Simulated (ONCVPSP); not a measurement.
# How hard is this Mo ONCV potential?

- Element: Mo (Z = 42)
- Generator: ONCVPSP 4.0.1
- Type: optimised norm-conserving Vanderbilt (ONCV)
- Functional: LDA (Perdew-Zunger)
- Relativity: scalar-relativistic
- Frozen core: [Kr]
- Valence charge: 6
- Reference configuration: 4d5 5s0.5 5p0.5
- Partial waves: 5s: rc 2.95 bohr, ncon 4, nbas 8, qcut 2.3 1/bohr, 1 projector; 5p: rc 3.60 bohr, ncon 4, nbas 9, qcut 2.5 1/bohr, 1 projector; 4d: rc 2.30 bohr, ncon 3, nbas 8, qcut 7.5 1/bohr, 2 projectors, debl 1.1 Ha
- Local potential: polynomial inside 1.45 bohr (lpopt 5, dvloc0 1 Ha)
- Core correction: Teter function, fcfact 2.5, rcfact 1.6

For each optimised wave give the share of its norm inside rc, the residual kinetic energy above qcut (Ha) and the cutoffs (Ha) for errors of 10, 1, 0.1 and 0.01 mHa per electron.

```csv
wave,norm inside rc,residual KE,10 mHa,1 mHa,0.1 mHa,0.01 mHa
5s,0.377,7.9e-04,1.5,2.7,10.9,19.1
5p,0.255,2.7e-05,0.4,1.3,2.6,5.6
4d,0.709,5.9e-09,12.6,16.3,19.5,22.1
d projector 2,0.105,1.6e-08,11.9,16.1,19.7,22.5
```

The occupied waves need 16 Ha and 20 Ha for 1 and 0.1 mHa. Note: ghosts flagged at negative energy: s at -86.4 eV, p at -18.0 eV; no localised positive-energy state flagged. A true bound ghost makes a file unfit for plane-wave use. 1 of 4 tests not solved or not reliable.

Timing: the ONCVPSP run behind this took 2.5 s (wall time) on one thread (processor not recorded).
